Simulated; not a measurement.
Results of a calculation; reference values are marked as such.
Neutral einsteinium inside a hard spherical wall (all orbitals vanish at R), configuration held at [Rn] 5f11 7s2 and not refilled when levels cross. Level of theory: scalar-relativistic Kohn-Sham, PBE, spin-unpolarised, spherical densities, point nucleus (a radial shooting solver on a logarithmic mesh with Libxc functionals). Eigenvalues in eV, with the zero of energy where the potential of the charges vanishes at infinity; a dash marks a level that is unbound or too diffuse for the functional's potential to be trusted. A positive occupied level is held by the wall or, in an anion where self-interaction has pushed it up, behind a barrier. The pressure on the wall is -dE/dV.

\begin{tabular}{lrrrrrrrrr}
R (bohr) & E (hartree) & kinetic (hartree) & e(6s) & e(6p) & e(5f) & e(7s) & e(7p, empty) & e(6d, empty) & pressure (GPa) \\ \hline
free & -33831.0263 & 41332.662 & -58.164 & -24.527 & -4.529 & -4.009 & -0.850 & -0.626 & 0 \\
15 & -33831.0263 & 41332.662 & -58.163 & -24.526 & -4.528 & -4.007 & -0.823 & -0.618 & 0.000106 \\
12 & -33831.0261 & 41332.665 & -58.142 & -24.506 & -4.507 & -3.991 & -0.708 & -0.577 & 0.00384 \\
7 & -33830.9927 & 41332.893 & -57.154 & -23.537 & -3.535 & -2.979 & 1.738 & 0.599 & 1.56 \\
4 & -33830.2206 & 41336.422 & -50.910 & -17.740 & 2.874 & 9.178 & 22.599 & 9.095 & 151 \\
3 & -33827.5355 & 41348.113 & -40.194 & -6.884 & 14.883 & 38.706 & 64.688 & 25.740 & 1530 \\
1.5 & -33739.4854 & 41658.693 & 124.32 & 203.06 & 158.88 & 529.24 & 635.48 & 301.38 & 278000 \\
\end{tabular}

Time and hardware: 7 timed runs behind this took 0.13 to 0.17 s of wall time each (median 0.16 s), on one thread (processor not recorded).
